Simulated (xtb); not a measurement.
xtb input (GFN2-xTB):

```bash
xtb mol.xyz --gfn 2 --sp --chrg -1 --uhf 1
```
mol.xyz:
```
2

B     -0.00000000    -0.00000000    -0.19866434
H      0.00000000     0.00000000     0.99332168
```

Output:

```
-----------------------------------------------------------
     |                   =====================                   |
     |                           x T B                           |
     |                   =====================                   |
     |                         S. Grimme                         |
     |          Mulliken Center for Theoretical Chemistry        |
     |                    University of Bonn                     |
      -----------------------------------------------------------

   xtb is free software: you can redistribute it and/or modify it under
   the terms of the GNU Lesser General Public License as published by
   the Free Software Foundation, either version 3 of the License, or
   (at your option) any later version.

   xtb is distributed in the hope that it will be useful,
   but WITHOUT ANY WARRANTY; without even the implied warranty of
   MERCHANTABILITY or FITNESS FOR A PARTICULAR PURPOSE.  See the
   GNU Lesser General Public License for more details.

   Cite this work as:
   * C. Bannwarth, E. Caldeweyher, S. Ehlert, A. Hansen, P. Pracht,
     J. Seibert, S. Spicher, S. Grimme, WIREs Comput. Mol. Sci., 2020, 11,
     e01493. DOI: 10.1002/wcms.1493

   for GFN2-xTB:
   * C. Bannwarth, S. Ehlert and S. Grimme., J. Chem. Theory Comput., 2019,
     15, 1652-1671. DOI: 10.1021/acs.jctc.8b01176
   for GFN1-xTB:
   * S. Grimme, C. Bannwarth, P. Shushkov, J. Chem. Theory Comput., 2017,
     13, 1989-2009. DOI: 10.1021/acs.jctc.7b00118
   for GFN0-xTB:
   * P. Pracht, E. Caldeweyher, S. Ehlert, S. Grimme, ChemRxiv, 2019, preprint.
     DOI: 10.26434/chemrxiv.8326202.v1
   for GFN-FF:
   * S. Spicher and S. Grimme, Angew. Chem. Int. Ed., 2020, 59, 15665-15673.
     DOI: 10.1002/anie.202004239

   for ALPB and GBSA implicit solvation:
   * S. Ehlert, M. Stahn, S. Spicher, S. Grimme, J. Chem. Theory Comput.,
     2021, 17, 4250-4261. DOI: 10.1021/acs.jctc.1c00471

   for ddCOSMO and CPCM-X implicit solvation:
   * M. Stahn, S. Ehlert, S. Grimme, J. Phys. Chem. A,
     2023, XX, XXXX-XXXX. DOI: 10.1021/acs.jpca.3c04382

   for DFT-D4:
   * E. Caldeweyher, C. Bannwarth and S. Grimme, J. Chem. Phys., 2017,
     147, 034112. DOI: 10.1063/1.4993215
   * E. Caldeweyher, S. Ehlert, A. Hansen, H. Neugebauer, S. Spicher,
     C. Bannwarth and S. Grimme, J. Chem. Phys., 2019, 150, 154122.
     DOI: 10.1063/1.5090222
   * E. Caldeweyher, J.-M. Mewes, S. Ehlert and S. Grimme, Phys. Chem. Chem. Phys.
     2020, 22, 8499-8512. DOI: 10.1039/D0CP00502A

   for sTDA-xTB:
   * S. Grimme and C. Bannwarth, J. Chem. Phys., 2016, 145, 054103.
     DOI: 10.1063/1.4959605

   in the mass-spec context:
   * V. Asgeirsson, C. Bauer and S. Grimme, Chem. Sci., 2017, 8, 4879.
     DOI: 10.1039/c7sc00601b
   * J. Koopman and S. Grimme, ACS Omega 2019, 4, 12, 15120-15133.
     DOI: 10.1021/acsomega.9b02011

   for metadynamics refer to:
   * S. Grimme, J. Chem. Theory Comput., 2019, 155, 2847-2862
     DOI: 10.1021/acs.jctc.9b00143

   for SPH calculations refer to:
   * S. Spicher and S. Grimme, J. Chem. Theory Comput., 2021, 17, 1701-1714
     DOI: 10.1021/acs.jctc.0c01306

   for ONIOM refer to:
   * C. Plett, A. Katbashev, S. Ehlert, S. Grimme, M. Bursch,
     Phys. Chem. Chem. Phys., 2023, 25, 17860-17868. DOI: 10.1039/D3CP02178E

   for DIPRO refer to:
   * J. Kohn, N. Gildemeister, S. Grimme, D. Fazzi, A. Hansen,
     J. Chem. Phys., 2023, just accepted.

   for PTB refer to:
   * S. Grimme, M. Mueller, A. Hansen, J. Chem. Phys., 2023, 158, 124111.
     DOI: 10.1063/5.0137838

   with help from (in alphabetical order)
   P. Atkinson, C. Bannwarth, F. Bohle, G. Brandenburg, E. Caldeweyher
   M. Checinski, S. Dohm, S. Ehlert, S. Ehrlich, I. Gerasimov, C. Hölzer
   A. Katbashev, J. Kohn, J. Koopman, C. Lavigne, S. Lehtola, F. März, M. Müller,
   F. Musil, H. Neugebauer, J. Pisarek, C. Plett, P. Pracht, F. Pultar,
   J. Seibert, P. Shushkov, S. Spicher, M. Stahn, M. Steiner, T. Strunk,
   J. Stückrath, T. Rose, and J. Unsleber

   ID    Z sym.   atoms
    1    5 B      1
    2    1 H      2

           -------------------------------------------------
          |                Calculation Setup                |
           -------------------------------------------------

           -------------------------------------------------
          |                 G F N 2 - x T B                 |
           -------------------------------------------------

        Reference                      10.1021/acs.jctc.8b01176
      * Hamiltonian:
        H0-scaling (s, p, d)           1.850000    2.230000    2.230000
        zeta-weighting                 0.500000
      * Dispersion:
        s8                             2.700000
        a1                             0.520000
        a2                             5.000000
        s9                             5.000000
      * Repulsion:
        kExp                           1.500000    1.000000
        rExp                           1.000000
      * Coulomb:
        alpha                          2.000000
        third order                    shell-resolved
        anisotropic                    true
        a3                             3.000000
        a5                             4.000000
        cn-shift                       1.200000
        cn-exp                         4.000000
        max-rad                        5.000000

          ...................................................
          :                      SETUP                      :
          :.................................................:
          :  # basis functions                   5          :
          :  # atomic orbitals                   5          :
          :  # shells                            3          :
          :  # electrons                         5          :
          :  max. iterations                   250          :
          :  Hamiltonian                  GFN2-xTB          :
          :  restarted?                      false          :
          :  GBSA solvation                  false          :
          :  PC potential                    false          :
          :  electronic temp.          300.0000000     K    :
          :  accuracy                    1.0000000          :
          :  -> integral cutoff          0.2500000E+02      :
          :  -> integral neglect         0.1000000E-07      :
          :  -> SCF convergence          0.1000000E-05 Eh   :
          :  -> wf. convergence          0.1000000E-03 e    :
          :  Broyden damping             0.4000000          :
          :  net charge                         -1          :
          :  unpaired electrons                  1          :
          ...................................................

 iter      E             dE          RMSdq      gap      omega  full diag
   1     -1.5812167 -0.158122E+01  0.140E+01    0.00       0.0  T
   2     -1.5908301 -0.961342E-02  0.994E+00    0.00       1.0  T
   3     -1.5926693 -0.183915E-02  0.234E+00    0.00       1.0  T
   4     -1.5927855 -0.116252E-03  0.965E-01    0.00       1.0  T
   5     -1.5927864 -0.823393E-06  0.133E-01    0.00       1.0  T
   6     -1.5927864 -0.989648E-08  0.387E-02    0.00       1.8  T
   7     -1.5927864 -0.173658E-07  0.183E-03    0.00      38.7  T
   8     -1.5927864 -0.103339E-09  0.171E-04    0.00     414.1  T
   9     -1.5927864 -0.125233E-12  0.294E-05    0.00    2408.8  T

   *** convergence criteria satisfied after 9 iterations ***

         #    Occupation            Energy/Eh            Energy/eV
      -------------------------------------------------------------
         1        2.0000           -0.0702408              -1.9113
         2        2.0000            0.1606277               4.3709
         3        0.5000            0.2434080               6.6235 (HOMO)
         4        0.5000            0.2434080               6.6235 (LUMO)
         5                          0.7650205              20.8173
      -------------------------------------------------------------
                  HL-Gap            0.0000000 Eh            0.0000 eV
             Fermi-level            0.2227129 Eh            6.0603 eV

 SCC (total)                   0 d,  0 h,  0 min,  0.001 sec
 SCC setup                      ...        0 min,  0.000 sec (  8.068%)
 Dispersion                     ...        0 min,  0.000 sec (  1.892%)
 classical contributions        ...        0 min,  0.000 sec (  1.354%)
 integral evaluation            ...        0 min,  0.000 sec (  7.861%)
 iterations                     ...        0 min,  0.001 sec ( 64.302%)
 molecular gradient             ...        0 min,  0.000 sec (  8.581%)
 printout                       ...        0 min,  0.000 sec (  7.274%)

         :::::::::::::::::::::::::::::::::::::::::::::::::::::
         ::                     SUMMARY                     ::
         :::::::::::::::::::::::::::::::::::::::::::::::::::::
         :: total energy              -1.583075875103 Eh    ::
         :: gradient norm              0.093000980132 Eh/a0 ::
         :: HOMO-LUMO gap              0.000000000000 eV    ::
         ::.................................................::
         :: SCC energy                -1.592786398434 Eh    ::
         :: -> isotropic ES            0.234739563354 Eh    ::
         :: -> anisotropic ES         -0.005972544381 Eh    ::
         :: -> anisotropic XC         -0.007901190128 Eh    ::
         :: -> dispersion             -0.001810310189 Eh    ::
         :: repulsion energy           0.009710523332 Eh    ::
         :: add. restraining           0.000000000000 Eh    ::
         :: total charge              -1.000000000000 e     ::
         :::::::::::::::::::::::::::::::::::::::::::::::::::::

           -------------------------------------------------
          |                Property Printout                |
           -------------------------------------------------

    * Orbital Energies and Occupations

         #    Occupation            Energy/Eh            Energy/eV
      -------------------------------------------------------------
         1        2.0000           -0.0702408              -1.9113
         2        2.0000            0.1606277               4.3709
         3        0.5000            0.2434080               6.6235 (HOMO)
         4        0.5000            0.2434080               6.6235 (LUMO)
         5                          0.7650205              20.8173
      -------------------------------------------------------------
                  HL-Gap            0.0000000 Eh            0.0000 eV
             Fermi-level            0.2227129 Eh            6.0603 eV

     #   Z          covCN         q      C6AA      α(0)
     1   5 B        0.930    -0.420    96.498    20.665
     2   1 H        0.930    -0.580   242.024    24.326

 Mol. C6AA /au·bohr⁶  :        634.126041
 Mol. C8AA /au·bohr⁸  :      13258.430876
 Mol. α(0) /au        :         44.990748

Wiberg/Mayer (AO) data.
largest (>0.10) Wiberg bond orders for each atom

 ---------------------------------------------------------------------------
     #   Z sym  total        # sym  WBO       # sym  WBO       # sym  WBO
 ---------------------------------------------------------------------------
     1   5 B    0.664 --     2 H    0.664
     2   1 H    0.664 --     1 B    0.664
 ---------------------------------------------------------------------------

Topologies differ in total number of bonds
Writing topology from bond orders to xtbtopo.mol

molecular dipole:
                 x           y           z       tot (Debye)
 q only:        0.000       0.000      -0.931
   full:       -0.000       0.000       0.395       1.003
molecular quadrupole (traceless):
                xx          xy          yy          xz          yz          zz
 q only:        1.051       0.000       1.051       0.000       0.000      -2.102
Note: The following floating-point exceptions are signalling: IEEE_DENORMAL
normal termination of xtb
  q+dip:        1.338       0.000       1.338       0.000      -0.000      -2.677
   full:        1.846       0.000       1.846       0.000      -0.000      -3.692

           -------------------------------------------------
          | TOTAL ENERGY               -1.583075875103 Eh   |
          | GRADIENT NORM               0.093000980132 Eh/α |
          | HOMO-LUMO GAP               0.000000000000 eV   |
           -------------------------------------------------

------------------------------------------------------------------------
------------------------------------------------------------------------
 total:
 SCF:
```
